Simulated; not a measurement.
Neutral polonium, configuration [Xe] 4f14 5d10 6p4 5f2 (not the ground configuration).

All-electron calculation, Dirac Kohn-Sham, PBE, spin-unpolarised, spherical densities, finite nucleus; open shells are shared between the two j in proportion to 2j + 1; Fermi nuclear charge, rms radius 5.5628 fm. Program: a radial shooting solver on a logarithmic mesh with Libxc functionals.

Energy parts (eV):
| part | energy |
|---|---|
| total | -605144.78 |
| kinetic | 710044.31 |
| electron-nucleus | -1534920.03 |
| Hartree | 230790.14 |
| exchange-correlation | -11059.19 |

Orbitals (lengths in bohr, moments of r in powers of bohr; r(max) is where P^2 peaks):
[
 {"orbital": "1s1/2", "occ.": "2", "eigenvalue (eV)": "-93050.08", "r(max)": "0.009480", "small-component weight": "1.03e-01"},
 {"orbital": "2s1/2", "occ.": "2", "eigenvalue (eV)": "-16791.93", "r(max)": "0.05549", "small-component weight": "2.39e-02"},
 {"orbital": "2p1/2", "occ.": "2", "eigenvalue (eV)": "-16149.84", "r(max)": "0.04041", "small-component weight": "2.40e-02"},
 {"orbital": "2p3/2", "occ.": "4", "eigenvalue (eV)": "-13693.72", "r(max)": "0.04836", "small-component weight": "2.10e-02"},
 {"orbital": "3s1/2", "occ.": "2", "eigenvalue (eV)": "-4086.161", "r(max)": "0.1562", "small-component weight": "8.09e-03"},
 {"orbital": "3p1/2", "occ.": "2", "eigenvalue (eV)": "-3793.725", "r(max)": "0.1453", "small-component weight": "8.04e-03"},
 {"orbital": "3p3/2", "occ.": "4", "eigenvalue (eV)": "-3241.919", "r(max)": "0.1612", "small-component weight": "7.15e-03"},
 {"orbital": "3d3/2", "occ.": "4", "eigenvalue (eV)": "-2761.218", "r(max)": "0.1250", "small-component weight": "7.04e-03"},
 {"orbital": "3d5/2", "occ.": "6", "eigenvalue (eV)": "-2644.679", "r(max)": "0.1293", "small-component weight": "6.80e-03"},
 {"orbital": "4s1/2", "occ.": "2", "eigenvalue (eV)": "-961.5975", "r(max)": "0.3501", "small-component weight": "2.82e-03"},
 {"orbital": "4p1/2", "occ.": "2", "eigenvalue (eV)": "-833.4767", "r(max)": "0.3472", "small-component weight": "2.72e-03"},
 {"orbital": "4p3/2", "occ.": "4", "eigenvalue (eV)": "-696.5790", "r(max)": "0.3793", "small-component weight": "2.38e-03"},
 {"orbital": "4d3/2", "occ.": "4", "eigenvalue (eV)": "-487.7989", "r(max)": "0.3696", "small-component weight": "2.17e-03"},
 {"orbital": "4d5/2", "occ.": "6", "eigenvalue (eV)": "-462.2486", "r(max)": "0.3793", "small-component weight": "2.09e-03"},
 {"orbital": "4f5/2", "occ.": "6", "eigenvalue (eV)": "-190.7470", "r(max)": "0.3325", "small-component weight": "1.73e-03"},
 {"orbital": "4f7/2", "occ.": "8", "eigenvalue (eV)": "-184.7680", "r(max)": "0.3369", "small-component weight": "1.70e-03"},
 {"orbital": "5s1/2", "occ.": "2", "eigenvalue (eV)": "-185.9432", "r(max)": "0.7543", "small-component weight": "7.89e-04"},
 {"orbital": "5p1/2", "occ.": "2", "eigenvalue (eV)": "-140.7745", "r(max)": "0.7870", "small-component weight": "7.01e-04"},
 {"orbital": "5p3/2", "occ.": "4", "eigenvalue (eV)": "-113.6001", "r(max)": "0.8620", "small-component weight": "5.93e-04"},
 {"orbital": "5d3/2", "occ.": "4", "eigenvalue (eV)": "-49.5877", "r(max)": "0.9798", "small-component weight": "4.09e-04"},
 {"orbital": "5d5/2", "occ.": "6", "eigenvalue (eV)": "-46.0777", "r(max)": "1.008", "small-component weight": "3.85e-04"},
 {"orbital": "5f5/2", "occ.": "0.857143", "eigenvalue (eV)": "-0.5476", "r(max)": "8.828", "small-component weight": "5.75e-06"},
 {"orbital": "5f7/2", "occ.": "1.14286", "eigenvalue (eV)": "-0.5437", "r(max)": "8.883", "small-component weight": "5.51e-06"},
 {"orbital": "6s1/2", "occ.": "0", "eigenvalue (eV)": "-28.9428", "r(max)": "1.748", "small-component weight": "1.51e-04"},
 {"orbital": "6p1/2", "occ.": "1.33333", "eigenvalue (eV)": "-18.3490", "r(max)": "1.989", "small-component weight": "1.10e-04"},
 {"orbital": "6p3/2", "occ.": "2.66667", "eigenvalue (eV)": "-14.9763", "r(max)": "2.213", "small-component weight": "8.97e-05"},
 {"orbital": "6d3/2", "occ.": "0", "eigenvalue (eV)": "-4.0872", "r(max)": "3.268", "small-component weight": "3.56e-05"},
 {"orbital": "6d5/2", "occ.": "0", "eigenvalue (eV)": "-3.8613", "r(max)": "3.376", "small-component weight": "3.36e-05"},
 {"orbital": "7p1/2", "occ.": "0", "eigenvalue (eV)": "-3.0795", "r(max)": "5.524", "small-component weight": "1.65e-05"},
 {"orbital": "7p3/2", "occ.": "0", "eigenvalue (eV)": "-2.6623", "r(max)": "6.194", "small-component weight": "1.31e-05"}
]

The highest occupied level is 5f7/2 at -0.544 eV. The configuration is held as typed, so some empty levels lie below it. Summed over all electrons, <r^2> = 279.3 bohr^2, which gives a Langevin (diamagnetic) susceptibility term of -221 x 10^-6 cm^3/mol. The electron density at the nucleus is 3.216e+06 e/bohr^3.

Cost: the calculation behind this took 0.23 s (wall time) on one thread (processor not recorded).
